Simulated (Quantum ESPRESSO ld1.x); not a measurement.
Charge is removed step by step from the 4p (averaged over the sub-levels emptied) level of Se3+, starting from [Ar] 3d10 4s2 4p1. Calculated with ld1.x of Quantum ESPRESSO 7.5: Dirac Kohn-Sham, PBE, spin-unpolarised, spherical densities, point nucleus; open shells are shared between the two j in proportion to 2j + 1. At the starting occupation the eigenvalue is -36.415 eV. Estimate the energy to remove one whole electron from this level, the eigenvalue at the end, and how far E(n) bends from a straight line.

Answer. Delta-SCF 42.191 eV; final eigenvalue -48.073 eV; the deviation from the straight line is -1.458 eV at 0.5 electron removed, the largest on the grid computed. Slater's transition state (half an electron removed) gives 42.165 eV. Integrating minus the eigenvalue over the occupation (Janak's theorem) gives 42.191 eV. The mean slope of the eigenvalue, de/dn, is 11.7 eV per electron. Ionisation energy of Se3+ in the NIST Atomic Spectra Database: 42.947 eV (measured).

Beside tabulated values, note that spin-unpolarised runs miss the spin-polarisation part of the exchange energy of open shells.

Time and hardware: 9 timed runs behind this needed 0.72 to 0.87 s of wall time each (median 0.76 s), on one thread of Intel Xeon at 2.6 GHz. The hosts were shared with other jobs.
